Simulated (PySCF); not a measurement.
H₆BN, triplet, at the geometry of the source list (a higher spin typed on purpose: for a closed-shell molecule this is an excited state); CCSD/6-31G* (PySCF).

A correct input:

Here is a job for PySCF.
```python
from pyscf import gto, scf, cc

mol = gto.M(
    atom='''
B    -0.824500    0.108500   -0.017900
N     0.820900   -0.110000    0.018300
H    -1.225800   -0.630900   -0.859700
H    -0.985700    1.257400   -0.288300
H    -1.207600   -0.172300    1.073800
H     1.018100   -1.066800    0.287500
H     1.215800    0.535400    0.692800
H     1.188900    0.078800   -0.906600
''',
    basis='6-31g*',
    charge=0,
    spin=2,
    verbose=4,
)

mf = scf.UHF(mol)
mf.kernel()

mycc = cc.CCSD(mf)
mycc.kernel()
print('E(CCSD) = %.10f' % mycc.e_tot)
```

It converges to -82.59357 Eh.

Edit:
```diff
     charge=0,
-    spin=2,
+    spin=4,
 )
```

**Question.** Predict the outcome of the edited job.

**Answer.** The spin was typed as 4, another state of the same parity. The SCF doesn't converge in its 50 cycles, and the CCSD run on that reference doesn't either: `UCCSD not converged`.

Edit:
```diff
 mf = scf.UHF(mol)
+mf.max_cycle = 2
 mf.kernel()
```

**Question.** What does the program do after this edit?

**Answer.** max_cycle is too small for the SCF, which doesn't converge: `SCF not converged.`. The job goes on, and CCSD converges on the unconverged reference, to -82.59319 Eh against -82.59357 Eh for the correct input.

Edit:
```diff
     spin=2,
+    unit='Bohr',
 )
```

**Question.** What does the program do after this edit?

**Answer.** unit='Bohr' was typed over coordinates in ångström. The run ends without an error, but with the wrong result: -78.22831 Eh against -82.59357 Eh for the correct input (4.37 Eh). Signs: nuclear repulsion 77.03 Eh in place of 40.76 Eh; <S^2> 2.01 in place of 2.02.
